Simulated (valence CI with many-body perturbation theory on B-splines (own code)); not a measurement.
# Pa26+ in brief

Level of theory: relativistic CI+MBPT: five valence electrons over a frozen Dirac-Fock core [Kr] 4d10 4f14, radial functions for each j: 9 s, 9 p, 8 d, 6 f, 3 g, 1 h, with the one-electron correlation potential Σ1 (screened to all orders), the two-electron term Σ2, the three-electron term Σ3, Breit, model QED; selected single and double excitations, second order for the rest (own B-spline code, finite nucleus).

The last digits are not significant, and no measured levels were compared; by estimate large intervals hold to a few tenths of a per cent, small ones and those within an open d or f shell to about a per cent. The list stops below the first excitations out of the core.

Levels are named by their leading jj configuration (3d3/2^4 stands for four electrons in 3d with j = 3/2), which in mixed levels can hold well under half, so a name can repeat and another be missing.

Rates and lifetimes use the calculated energies. Strong lines usually hold to 10 to 20 %, long lifetimes can be off by a factor of two.

Q: What is the ground level?

A: (5s^2 5p1/2^2 5p3/2) J=3/2, composition 47 % 5s2.5p3 2P° + 26 % 5s2.5p3 2D° + 26 % 5s2.5p3 4S°, g = 1.362.

Q: How well does LS coupling describe the low levels?

A: Among the lowest 10 levels the leading LS term, summed over configurations, holds 59 % on average. For single configurations the figures are 57 % in LS and 94 % in jj coupling. Terms mix most in the J = 5/2 level at 921320 cm⁻¹, where the leading one holds 31 %.

Q: Name the longest-lived excited levels whose lifetime is computed, and their main decay.

A: (5s^2 5p1/2 5p3/2^2) J=5/2 at 504920 cm⁻¹ lives 1.71 μs, mostly by M1 to (5s^2 5p1/2^2 5p3/2) J=3/2; (5s^2 5p1/2 5p3/2^2) J=1/2 at 537960 cm⁻¹ lives 676 ns, mostly by M1 to (5s^2 5p1/2^2 5p3/2) J=3/2; (5s^2 5p1/2 5p3/2^2) J=3/2 at 478990 cm⁻¹ lives 482 ns, mostly by M1 to (5s^2 5p1/2^2 5p3/2) J=3/2.

Q: What are the static dipole polarisabilities of the lowest levels?

A: (5s^2 5p1/2^2 5p3/2) J=3/2 0.171 (tensor 0.0063) bohr³, of which the core gives 0.0328.

Q: Among levels below 1142000 cm⁻¹, which E1 lines absorb most strongly from the ground level?

A: to (5s 5p1/2^2 5p3/2^2) J=3/2 at 9.287 nm, f = 0.454; to (5s 5p1/2^2 5p3/2^2) J=5/2 at 9.920 nm, f = 0.368; to (5s^2 5p1/2^2 5d5/2) J=5/2 at 10.85 nm, f = 0.298.

Run time: the calculation behind this took 2.2 min of wall time on one thread of Arm Neoverse V1. The host was shared with other jobs, which can slow a run.
